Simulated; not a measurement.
C7H7O (SMILES Cc1c[c]c(O)cc1), doublet, geometry from GFN2-xTB. Base run: SVWN5/STO-3G.

The program was given this input:
Input:
```yaml
crystal:
  periodic: [false, false, false]
  atoms:
    - {symbol: C, position_ang: [-2.81768532, -0.32396682, -0.28307830]}
    - {symbol: C, position_ang: [-1.33807357, -0.15438107, -0.11596451]}
    - {symbol: C, position_ang: [-0.45240414, -0.50055926, -1.12825950]}
    - {symbol: C, position_ang: [0.91087715, -0.33804004, -0.99052910]}
    - {symbol: C, position_ang: [1.44538695, 0.18809075, 0.19017884]}
    - {symbol: O, position_ang: [2.79470630, 0.33489593, 0.29488929]}
    - {symbol: C, position_ang: [0.54307014, 0.51966633, 1.16818007]}
    - {symbol: C, position_ang: [-0.80371845, 0.37218053, 1.06496024]}
    - {symbol: H, position_ang: [-3.04678168, -1.32160158, -0.65455207]}
    - {symbol: H, position_ang: [-3.20055120, 0.39872599, -1.00414380]}
    - {symbol: H, position_ang: [-3.33746755, -0.17506653, 0.65995238]}
    - {symbol: H, position_ang: [-0.84191564, -0.90944101, -2.04981453]}
    - {symbol: H, position_ang: [1.59798091, -0.60875677, -1.77773074]}
    - {symbol: H, position_ang: [3.00717248, 0.70565301, 1.15923371]}
    - {symbol: H, position_ang: [-1.46080448, 0.65337680, 1.87501403]}
basis:
  gaussian:
    orbitals: STO-3G
hamiltonian:
  xc: {name: SVWN5}
magnetization: {spin_polarized: true, initial_magnetization: 1}
```

Variants of this job, named by their change:

| change | ΔE vs base (kcal/mol) | <S^2> |
|---|---|---|
| base | 0.000 | 0.757 |
| charge = 0; multiplicity = 4 | 104.5 | 3.758 |
| charge = 0; multiplicity = 4; reference = restricted open-shell | 105.3 | 3.750 |
| reference = restricted open-shell | 0.516 | 0.750 |
| charge = -1; multiplicity = 1 | 72.4 | 0.000 |
| charge = 0; multiplicity = 6; reference = restricted open-shell | 223.0 | 8.750 |
| charge = 1; multiplicity = 3 | ? | ? |
| charge = 0; multiplicity = 6 | ? | ? |
| charge = 1; multiplicity = 3; reference = restricted open-shell | 141.4 | 2.000 |
| charge = 1; multiplicity = 1 | ? | 0.000 |
| charge = 2; multiplicity = 2 | 450.0 | 0.807 |

Problem. Fill in the missing entries.

Solution. 
- charge = 1; multiplicity = 3, ΔE vs base (kcal/mol): 140.6
- charge = 1; multiplicity = 3, <S^2>: 2.009
- charge = 0; multiplicity = 6, ΔE vs base (kcal/mol): 222.2
- charge = 0; multiplicity = 6, <S^2>: 8.753
- charge = 1; multiplicity = 1, ΔE vs base (kcal/mol): 156.2

All states are at the same geometry, so the differences are vertical. Another spin state of an ion may lie lower. Anions depend strongly on diffuse functions, and one that lies above the neutral species isn't bound at this level. A row whose <S^2> is well above S(S+1) is a mixture of spin states.
